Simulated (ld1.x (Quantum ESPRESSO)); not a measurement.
# PBE PAW dataset for Dy (Z = 66), fully relativistic all-electron reference.

Dy, PAW, made with ld1.x (Quantum ESPRESSO) 7.5 (PBE, fully relativistic). Core [Kr], reference 4d10 4f10 5s2 5p6 5d1 6s1 6p0. Waves: 5s (bound): rcut 1.70, rcutus 2.05 bohr; 6s (bound): rcut 1.70, rcutus 2.05 bohr; 5p (bound): rcut 2.35, rcutus 2.75 bohr; 6p (bound, empty): rcut 2.35, rcutus 2.75 bohr; 4d (bound): rcut 0.85, rcutus 1.15 bohr; 5d (bound): rcut 0.85, rcutus 1.15 bohr; 4f (bound): rcut 0.95, rcutus 1.35 bohr; 4f channel at 1.35 Ry: rcut 0.95, rcutus 1.35 bohr. Local part: all-electron potential smoothed inside 2.65 bohr (lloc = -2). Core correction: Bessel-smoothed model core, default radius (core density twice the valence density). Augmentation charge: PSQ, inside the norm-conserving radii.

Open shells are filled in proportion to 2j + 1 (rel_dist='average').

Results:

```json
{
  "Configuration tests": "test run stopped at test 7 of 7 (negative rho), 1 before it not solved; not counted: 4d10 4f8 5s2 5p6 5d0 6s0 6p0 (solver errors, printed error -11298 eV)",
  "Density cutoff estimated by the generator": "771 Ry"
}
```

The ghost test of this file was not conclusive.

Generation and tests took about 15 s on one core of a shared server CPU.
